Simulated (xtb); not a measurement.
CF$_{3}$O$_{3}$S, charge -1, singlet, geometry from GFN2-xTB.

Here is a job for xtb.
```
$ xtb mol.xyz --gfn 2 --chrg -1 --gbsa thf --json

# file mol.xyz
8

O      1.43759940    -0.31893974     1.17113549
S      0.92357543    -0.03591358    -0.15049648
O      1.20167442     1.28840781    -0.66027026
O      1.03510126    -1.11234754    -1.10960410
C     -0.92892797     0.03612172     0.15136868
F     -1.26275110     0.99198614     1.03329425
F     -1.40924817    -1.11942013     0.63811600
F     -1.61673848     0.29420318    -0.97256107
```

### Question
What does this run give for the partial charges in atom order, HOMO-LUMO gap, total energy?

### Answer

The partial charges in atom order is O1 -0.64, S2 1.19, O3 -0.64, O4 -0.64, C5 0.36, F6 -0.21, F7 -0.21, F8 -0.21, the HOMO-LUMO gap is 8.19 eV and the total energy is -32.1274 Eh.
